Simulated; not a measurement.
Starting geometry of a relaxation: [H9Si4]+ (intended: bonds 9 H–Si, 3 Si–Si), torsions set: Si1-Si2-Si3-Si4 = 90 deg, Si2-Si3-Si4-H11 = 60 deg.

```xyz
13

Si     2.6231     1.2410    -0.2956
Si     0.4232     0.9221    -1.0687
Si    -0.7542    -1.0733    -0.4966
Si    -1.9798    -0.9074     1.4977
H      3.5672     0.1419    -0.0580
H      3.4493     2.3928     0.1171
H     -0.1693     2.1852    -0.5728
H      0.6781     1.1800    -2.5016
H     -1.4968    -1.3513    -1.7374
H      0.3441    -2.0570    -0.5255
H     -2.9578     0.1655     1.3439
H     -2.6590    -2.1941     1.6900
H     -1.0684    -0.6455     2.6077
```
Charge +1, spin multiplicity 1.

Method: PBE0/def2-TZVP, restricted as run.

After 41 energy evaluations the energy has fallen by 1.12 eV and it rearranges. Against the intended bonding: Newly counted as bonds: Si1–H10 (4.02 → 1.67 Å). The end point (C1): minimum.

Final geometry:
Distances (Å): Si1–Si2 2.316, Si1–H5 1.477, Si1–H6 1.478, Si1–H10 1.675, Si2–Si3 2.334, Si2–H7 1.475, Si2–H8 1.475, Si3–Si4 2.362, Si3–H9 1.484, Si3–H10 1.682, Si4–H11 1.480, Si4–H12 1.479, Si4–H13 1.480; angles (°): Si2–Si1–H5 121.2, Si2–Si1–H6 120.1, Si2–Si1–H10 92.6, H5–Si1–H6 116.8, H5–Si1–H10 96.7, H6–Si1–H10 94.5, Si1–Si2–Si3 70.0, Si1–Si2–H7 113.8, Si1–Si2–H8 114.9, Si3–Si2–H7 115.2, Si3–Si2–H8 114.7, H7–Si2–H8 118.8, Si2–Si3–Si4 125.9, Si2–Si3–H9 111.5, Si2–Si3–H10 91.8, Si4–Si3–H9 120.6, Si4–Si3–H10 98.2, H9–Si3–H10 93.7, Si3–Si4–H11 104.1, Si3–Si4–H12 106.9, Si3–Si4–H13 105.4, H11–Si4–H12 113.5, H11–Si4–H13 112.7, H12–Si4–H13 113.2, Si1–H10–Si3 105.3.

Another start of this set ends 0.105 eV lower at this level (bonds 10 H–Si, 3 Si–Si; C1). Bonds are judged by distance (1.2 times the sum of covalent radii, 1.32 for bridging hydrogen, 1.5 where pieces are held stiffly; atoms across a flat four-ring of two O, N, S or halogen bridges, and doubly bridged s-block atoms, are not joined).
